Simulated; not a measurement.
Task: All-electron calculation, scalar-relativistic Kohn-Sham, LDA (Slater exchange, Perdew-Wang correlation), spin-polarised, spherical densities, finite nucleus; open shells are filled with parallel spins first (spin-orbit coupling, left out, can overturn this in heavy ions); Fermi nuclear charge, rms radius of each element as measured or else 0.836 A^(1/3) + 0.57 fm. Program: a radial shooting solver on a logarithmic mesh with Libxc functionals. Response by self-consistent Sternheimer equations with the Hartree and adiabatic LDA kernel, the relativistic mass of each level held fixed and spin-orbit coupling left out. For heavy and open-shell atoms this level of theory can miss by tens of per cent. Estimate the static dipole polarisabilities of Rn8+ ([Xe] 4f14 5d10) and Tl3+ ([Xe] 4f14 5d10) and the C6 coefficients of the three pairs.

Result: alpha = 1.522 and 5.379 bohr^3; C6 = 5.746 (Rn8+-Rn8+), 12.77 (Rn8+-Tl3+), 31.65 (Tl3+-Tl3+) hartree bohr^6.

Cost: of two timed runs behind this, the shorter took 4.5 s of wall time and the longer 4.7 s, on one thread (processor not recorded).
